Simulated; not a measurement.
Relaxed structures of CH₃B₂O, doublet (PBE0-D4/def2-TZVP; forces vanish, vibrations not checked; lower isomers may exist, and structures with a doubtful reference or unclear bonds are left out; Å). Basis: def2-TZVPP; cores frozen in the correlated methods; orbitals are unrestricted.

Question: Rank them by CCSD(T) energy, lowest first, and give each one's height above the lowest. Links in brackets join atoms within 1.22 times the sum of their covalent radii (1.1 for two metals). (An estimate is asked for; the value comes from the calculation.)
A.
CH₃B₂O ([BH2][CH]1[B][O]1)
```
7
angstrom
B 0.0933 0.2615 -1.0527
C -0.5833 -0.3778 0.1282
B 0.0794 -0.0809 1.5242
O -1.0464 0.5192 1.3058
H 0.4590 -0.4502 -1.9414
H 0.3299 1.4319 -1.0662
H -1.1704 -1.2910 0.1006
```
B.
CH₃B₂O ([OH][B]1[BH][CH]1)
```
7
angstrom
B 0.4784 -0.1603 -0.4619
C -0.7405 -0.1247 0.2513
B 0.2653 -0.2793 1.2775
O 0.7523 -0.4117 2.5166
H 1.3110 -0.1573 -1.3009
H 1.7056 -0.4888 2.5936
H -1.8158 -0.0376 0.1632
```
C.
CH₃B₂O ([BH2][CH][B][O])
```
7
angstrom
B 0.1440 0.2281 -1.1361
C -0.5006 -0.1311 0.1964
B 0.2600 -0.2479 1.4884
O 0.8828 -0.3291 2.5197
H 1.2265 -0.1917 -1.4229
H -0.4333 0.9430 -1.9026
H -1.5795 -0.2713 0.2571
```
D.
CH₃B₂O ([BH2][BH][C][O])
```
7
angstrom
B 0.2040 0.2529 -1.1126
C 0.2602 -0.3366 1.4555
B -0.6334 -0.0525 0.3068
O 1.0100 -0.5449 2.2877
H 1.4007 0.2352 -1.1653
H -0.3915 0.4994 -2.1212
H -1.8053 -0.0748 0.5255
```

Answer: Computed: C (0.0 kJ/mol), B (66.5 kJ/mol), D (145.6 kJ/mol), A (239.2 kJ/mol). Heights count from the lowest.

No T1 diagnostic of these runs exceeds 0.021. ⟨S²⟩ of the unrestricted Hartree–Fock references: 0.76 to 0.77 (a pure state has 0.75).

For scale, one of the runs: CCSD(T)/def2-TZVPP, 166 basis functions, launched by `dft run in.yaml --threads 2 --pin off --events-out ev --progress --plain --max-ram 4352MiB`. Time: 80 s of wall clock on 2 CPU threads of an Arm Neoverse V2; the host was shared. Peak host memory: 3.4 GiB.
